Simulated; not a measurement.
Values are calculated unless marked as measured or tabulated.
All-electron atom: Rf X in [Rn] 5f8 7p1 (not the ground configuration).

Level of theory: scalar-relativistic Kohn-Sham, BLYP, spin-polarised, spherical densities, point nucleus; open shells are filled with parallel spins first (spin-orbit coupling, left out, can overturn this in heavy ions) (a radial shooting solver on a logarithmic mesh with Libxc functionals).

Energy parts (eV):
total: -1047665.76
kinetic: 1322282.32
electron-nucleus: -2719465.67
Hartree: 365516.53
exchange-correlation: -15998.94

Orbitals (lengths in bohr, moments of r in powers of bohr; r(90%) holds 90 % of the orbital's charge):
\begin{tabular}{lrrrr}
orbital & occ. & eigenvalue (eV) & r(90%) & <1/r> \\ \hline
1s up & 1 & -158497.9 & 0.0211 & 158.3 \\
1s down & 1 & -158497.9 & 0.0211 & 158.3 \\
2s up & 1 & -31284.39 & 0.0739 & 37.30 \\
2s down & 1 & -31284.32 & 0.0739 & 37.30 \\
2p up & 3 & -24582.55 & 0.0752 & 28.35 \\
2p down & 3 & -24582.47 & 0.0752 & 28.35 \\
3s up & 1 & -8325.053 & 0.180 & 13.49 \\
3s down & 1 & -8323.692 & 0.180 & 13.49 \\
3p up & 3 & -6517.432 & 0.194 & 11.04 \\
3p down & 3 & -6515.950 & 0.194 & 11.05 \\
3d up & 5 & -5263.462 & 0.184 & 10.07 \\
3d down & 5 & -5262.271 & 0.183 & 10.07 \\
4s up & 1 & -2393.778 & 0.373 & 5.908 \\
4s down & 1 & -2392.892 & 0.373 & 5.907 \\
4p up & 3 & -1807.500 & 0.414 & 4.966 \\
4p down & 3 & -1806.770 & 0.414 & 4.965 \\
4d up & 5 & -1329.616 & 0.437 & 4.469 \\
4d down & 5 & -1328.785 & 0.437 & 4.469 \\
4f up & 7 & -859.7056 & 0.435 & 4.128 \\
4f down & 7 & -858.3937 & 0.435 & 4.128 \\
5s up & 1 & -696.8498 & 0.734 & 2.766 \\
5s down & 1 & -692.9591 & 0.733 & 2.774 \\
5p up & 3 & -505.2293 & 0.841 & 2.324 \\
5p down & 3 & -500.4421 & 0.840 & 2.330 \\
5d up & 5 & -335.4382 & 0.967 & 1.987 \\
5d down & 5 & -330.2549 & 0.968 & 1.990 \\
5f up & 7 & -175.4575 & 1.22 & 1.581 \\
5f down & 1 & -170.4684 & 1.23 & 1.574 \\
6s up & 1 & -224.6367 & 1.46 & 1.294 \\
6s down & 1 & -220.9267 & 1.47 & 1.282 \\
6p up & 3 & -168.5179 & 1.74 & 1.065 \\
6p down & 3 & -165.9061 & 1.75 & 1.053 \\
7p up & 1 & -83.9082 & 3.18 & 0.5649 \\
7p down & 0 & -82.3260 & 3.20 & 0.5643 \\
\end{tabular}

The highest occupied level is 7p up at -83.908 eV. Summed over all electrons, <r^2> = 36.28 bohr^2, which gives a Langevin (diamagnetic) susceptibility term of -28.7 x 10^-6 cm^3/mol. Spin moment in Bohr magnetons: 7.

Timing: the calculation behind this took 0.39 s of wall time on one thread (processor not recorded).
